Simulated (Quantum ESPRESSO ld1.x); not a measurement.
The numbers below are computed, except where a source is named.
At III, configuration [Hg] 6p3. Code: ld1.x of Quantum ESPRESSO 7.5. Model: scalar-relativistic Kohn-Sham, LDA (Slater exchange, Perdew-Zunger correlation), spin-unpolarised, spherical densities, point nucleus.

X-ray form factor f0, the Fourier transform of the density (f0(0) = 83):

| sin(theta)/lambda (1/angstrom) | f0 (electrons) |
|---|---|
| 0.05 | 82.024 |
| 0.1 | 79.377 |
| 0.15 | 75.705 |
| 0.2 | 71.652 |
| 0.25 | 67.632 |
| 0.3 | 63.822 |
| 0.4 | 56.952 |
| 0.5 | 51.017 |
| 0.6 | 45.942 |
| 0.8 | 37.929 |
| 1 | 31.815 |
| 1.25 | 25.770 |
| 1.5 | 21.202 |
| 2 | 15.843 |

Timing: the calculation behind this took 1.4 s of wall time on one thread of Intel Xeon at 2.6 GHz. The host was shared with other jobs.
